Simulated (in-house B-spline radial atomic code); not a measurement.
wB97X excitations of the lawrencium ion Lr³⁺

Method: wB97X. Computed with a B-spline radial code for spherical atoms: linear response of the closed shell [Rn] 5f14 with the functional's adiabatic kernel; scalar-relativistic (spin-free one-electron X2C), finite nucleus, no spin-orbit coupling, no double excitations, S, P, D and F terms only; shells from n = 4 respond. Only terms of natural parity with L up to 3 were computed.

Spin-orbit coupling is strong here, so these LS terms don't match observed levels.

Command:
```bash
python run_td.py task.json out
```
Settings (radii: box in bohr, nucleus in fm):
```
Z                        103
electrons                100
configuration            [Rn] 5f14
hamiltonian              x2c
method                   wb97x
box_radius               23.08
rms_radius               5.94651
intervals                71
```

Time taken, with all properties: 6.5 s on 1 thread of Intel(R) Xeon(R) 6975P-C (Granite Rapids), on a shared host.

The lowest states, in the order of their Tamm-Dancoff energies; the method's threshold (minus the highest occupied level) is 42.16 eV. Labels give the largest channel, * marks a mixed state, and oscillator strengths are full-response dipole values. Semilocal kernels can invert the small singlet-triplet splittings of Rydberg terms. Energies in eV:

```
      state  full response  Tamm-Dancoff  oscillator strength
 5f → 7s 3F         13.056        13.063                    -
 5f → 7s 1F         13.183        13.190                    -
 5f → 6d 3P         13.426        13.501                    -
 5f → 6d 3F         13.950        13.981                    -
 5f → 6d 1F         14.500        14.510                    -
 5f → 6d 1P         15.723        16.079                0.347
 5f → 7p 3D         20.955        20.961                    -
 5f → 7p 1D              ?             ?                    -
 5f → 8s 3F         26.842        26.844                    -
 5f → 8s 1F         26.921        26.922                    -
 5f → 7d 3P         27.841        27.854                    -
 5f → 7d 3F         28.033        28.038                    -
 5f → 7d 1F         28.177        28.178                    -
 5f → 7d 1P         28.264        28.290              0.00551
 5f → 6f 3S         29.211        29.218                    -
 5f → 6f 3D         29.462        29.464                    -
 5f → 6f 1D              ?             ?                    -
 5f → 8p 3D         29.857        29.859                    -
 5f → 8p 1D         29.963        29.968                    -
 5f → 6f 1S          30.15         30.24                    -
6p → 7s 3P*          31.07         31.10                    -
 6p → 7s 1P          31.59         31.62                0.498
```

Question: Where does 5f → 7p 1D lie?

Answer: At 21.213 eV in full response, 21.226 eV in Tamm-Dancoff.

Question: Where does 5f → 6f 1D lie?

Answer: At 29.604 eV in full response, 29.610 eV in Tamm-Dancoff.

Question: How large is the singlet-triplet splitting of 5f → 7s (F terms) in Tamm-Dancoff?

Answer: 0.126 eV, from the unrounded values.

Question: What polarisabilities and dispersion coefficient does the method give?

Answer: Dipole 5.896 bohr³, quadrupole 11.05 bohr⁵, C6 40.26 hartree·bohr⁶ for two such species.
